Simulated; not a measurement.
Numerical settings for neutral radon, [Rn]. Method: non-relativistic Kohn-Sham, TPSS, spin-polarised, spherical densities, point nucleus; meta-GGA in the generalised Kohn-Sham scheme; relativity is left out, which matters for an element this heavy; computed with a radial shooting solver on a logarithmic mesh with Libxc functionals. The defaults (mesh step 0.008 in ln r, mesh end at 40 bohr or more with all orbitals vanishing there, Anderson mixing 0.5 over 9 steps, residual threshold near 1e-9 with the energy settled to 1e-9 hartree or 1e-11 of itself, here a cap of 90 iterations) give E = -21870.181 hartree and 6p at -7.935 eV in 10 iterations. Run on one thread of a shared host, so times are rough (Intel(R) Xeon(R) 6975P-C): 0.17 s of CPU time, 0.17 s wall, 10 iterations on 2728 mesh points. Changes against that run (0 stands for a change within the tolerance of the run):

[
 {"setting": "mesh step in ln r 0.2", "iterations": "4", "converged": "no", "E (mhartree)": "diverged", "e(6p) (meV)": "-", "CPU (s)": "0.01"},
 {"setting": "mesh step in ln r 0.003", "iterations": "10", "converged": "yes", "E (mhartree)": "0", "e(6p) (meV)": "0", "CPU (s)": "0.45"},
 {"setting": "mesh step in ln r 0.05", "iterations": "10", "converged": "yes", "E (mhartree)": "-0.294", "e(6p) (meV)": "-0.0496", "CPU (s)": "0.04"},
 {"setting": "mesh end (bohr) 3", "iterations": "9", "converged": "level above zero", "E (mhartree)": "+3.59e+03", "e(6p) (meV)": "+2.52e+04", "CPU (s)": "0.14"},
 {"setting": "mesh end (bohr) 8", "iterations": "10", "converged": "yes", "E (mhartree)": "+1.34", "e(6p) (meV)": "+59.6", "CPU (s)": "0.17"},
 {"setting": "residual threshold 1e-05", "iterations": "9", "converged": "yes", "E (mhartree)": "0", "e(6p) (meV)": "-0.454", "CPU (s)": "0.16"},
 {"setting": "residual threshold 1e-13", "iterations": "90", "converged": "no", "E (mhartree)": "0", "e(6p) (meV)": "+0.00946", "CPU (s)": "0.75"},
 {"setting": "mixing 1.5", "iterations": "11", "converged": "yes", "E (mhartree)": "0", "e(6p) (meV)": "0", "CPU (s)": "0.18"},
 {"setting": "linear mixing, mixing 0.2", "iterations": "62", "converged": "yes", "E (mhartree)": "0", "e(6p) (meV)": "+0.00399", "CPU (s)": "0.74"},
 {"setting": "linear mixing, mixing 0.05", "iterations": "90", "converged": "no", "E (mhartree)": "+0.0174", "e(6p) (meV)": "-38.3", "CPU (s)": "1.2"},
 {"setting": "mixing history 3", "iterations": "10", "converged": "yes", "E (mhartree)": "0", "e(6p) (meV)": "-0.0457", "CPU (s)": "0.16"},
 {"setting": "iteration cap 3", "iterations": "3", "converged": "no", "E (mhartree)": "+2.78", "e(6p) (meV)": "+131", "CPU (s)": "0.07"}
]

Settled on a wrong energy, with an occupied level pushed above zero by the early mesh end: mesh end (bohr) 3 (+3.59 hartree). Apart from these: settings that end as converged yet miss the energy by more than 1 mhartree: mesh end (bohr) 8 (+0.00134 hartree). A mesh that ends early acts as a hard wall.
